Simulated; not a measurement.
`NB/N=C/O`, relaxed with RKS PBE-D4/def2-SVP from a rough embedded geometry. The force threshold is 0.03 eV/Å; the program also tests the step.

Charge 0, multiplicity 1.

Start:

```xyz
10

N    -1.478    0.736    1.586
B    -0.177    0.297    1.050
N    -0.032   -0.115   -0.407
C     1.207   -0.513   -0.927
O     1.243   -0.872   -2.231
H    -1.840    1.550    0.949
H    -2.178   -0.043    1.355
H     0.775    0.259    1.763
H     2.036   -0.500   -0.288
H     0.445   -0.799   -2.850
```

Question: By how much does the energy fall, and how many steps does the optimiser take? (An estimate is asked.)

Answer: Computed: 51.44 kcal/mol, in 15 steps, 1 of them rejected.

Question: Which bonds change most? (Estimate.)

Answer: Computed: N3–C4 from 1.402 to 1.276 Å; N1–H6 from 1.095 to 1.018 Å; N1–B2 from 1.474 to 1.404 Å; C4–H9 from 1.047 to 1.115 Å.

Question: Give the relaxed structure. (Best estimate.)

Answer: Computed: 
```xyz
10

N    -1.501    0.670    1.268
B    -0.206    0.366    0.818
N    -0.041   -0.218   -0.505
C     1.129   -0.493   -0.935
O     1.354   -1.033   -2.144
H    -1.700    1.080    2.179
H    -2.326    0.492    0.693
H     0.739    0.607    1.563
H     2.093   -0.333   -0.397
H     0.459   -1.138   -2.541
```
